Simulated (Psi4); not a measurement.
The Psi4 input:
```
memory 2 GB

molecule mol {
0 2
  C     1.482554    0.659323   -0.016558
  C    -0.031544    0.783952    0.002485
  S    -0.844717   -0.823715    0.008237
  H    -0.371046    1.312006    0.895435
  H    -0.392973    1.316748   -0.878969
  H     1.933955    1.649482   -0.019490
  H     1.830643    0.118414    0.860426
  H     1.808830    0.123132   -0.904755
}

set basis def2-svp
set reference uhf
set freeze_core true

energy('ccsd(t)')
print_variables()
```

### Question
What does this run give for the number of basis functions, coupled-cluster correlation energy (without the perturbative part), MP2 correlation energy, SCF-reference <S^2>?

### Answer

```
Item                                                                    Result
------------------------------------------------------------------  ----------
number of basis functions                                                   71
coupled-cluster correlation energy (without the perturbative part)  -0.4411 Eh
MP2 correlation energy                                              -0.3952 Eh
SCF-reference <S^2>                                                      0.759
```

These values belong to the state on which the SCF converged, which isn't shown to be the lowest.
